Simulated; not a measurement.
All-electron atom: As2+ in [Ar] 3d10 4s1 4p1 5p1 (not the ground configuration).

Method: scalar-relativistic Kohn-Sham, LDA (Slater exchange, Perdew-Wang correlation), spin-polarised, spherical densities, finite nucleus; open shells are filled with parallel spins first; Fermi nuclear charge, rms radius 4.0968 fm; computed with a radial shooting solver on a logarithmic mesh with Libxc functionals.

Energy parts (eV):
total: -61383.062
kinetic: 62543.604
electron-nucleus: -147173.245
Hartree: 25415.851
exchange-correlation: -2169.271

Orbitals (lengths in bohr, moments of r in powers of bohr; r(90%) holds 90 % of the orbital's charge):
| orbital | occ. | eigenvalue (eV) | r(90%) | <r^2> |
|---|---|---|---|---|
| 1s up | 1 | -11728.58 | 0.0814 | 0.002794 |
| 1s down | 1 | -11728.38 | 0.0814 | 0.002794 |
| 2s up | 1 | -1513.745 | 0.314 | 0.04864 |
| 2s down | 1 | -1513.634 | 0.314 | 0.04864 |
| 2p up | 3 | -1332.466 | 0.290 | 0.03852 |
| 2p down | 3 | -1332.325 | 0.290 | 0.03853 |
| 3s up | 1 | -218.8971 | 0.896 | 0.4143 |
| 3s down | 1 | -218.6478 | 0.895 | 0.4134 |
| 3p up | 3 | -162.8145 | 0.949 | 0.4488 |
| 3p down | 3 | -162.5193 | 0.946 | 0.4467 |
| 3d up | 5 | -70.2014 | 1.13 | 0.5730 |
| 3d down | 5 | -69.7321 | 1.12 | 0.5600 |
| 4s up | 1 | -40.4438 | 2.54 | 3.423 |
| 4s down | 0 | -37.6157 | 2.56 | 3.438 |
| 4p up | 1 | -28.8606 | 2.98 | 4.616 |
| 4p down | 0 | -26.0649 | 3.04 | 4.761 |
| 4d up | 0 | -14.0409 | 4.57 | 10.46 |
| 4d down | 0 | -11.9530 | 4.90 | 11.94 |
| 4f up | 0 | -6.3483 | 7.70 | 31.11 |
| 4f down | 0 | -5.3441 | 8.75 | 40.09 |
| 5s up | 0 | -13.8808 | 5.76 | 18.41 |
| 5s down | 0 | -12.4602 | 5.98 | 19.70 |
| 5p up | 1 | -10.8289 | 6.65 | 24.63 |
| 5p down | 0 | -9.5955 | 7.03 | 27.29 |
| 6p up | 0 | -5.0549 | 11.8 | 79.02 |
| 6p down | 0 | -4.6765 | 12.5 | 88.92 |

The highest occupied level is 5p up at -10.829 eV. The configuration is held as typed, so some empty levels lie below it. The density falls to 0.001 e/bohr^3 at r = 4.85 bohr. The electron density at the nucleus is 3.581e+04 e/bohr^3 (large components only). Summed over all electrons, <r^2> = 42.19 bohr^2, which gives a Langevin (diamagnetic) susceptibility term of -33.4 x 10^-6 cm^3/mol. Spin moment in Bohr magnetons: 3.

The run behind this took 0.13 s on one thread (processor not recorded).
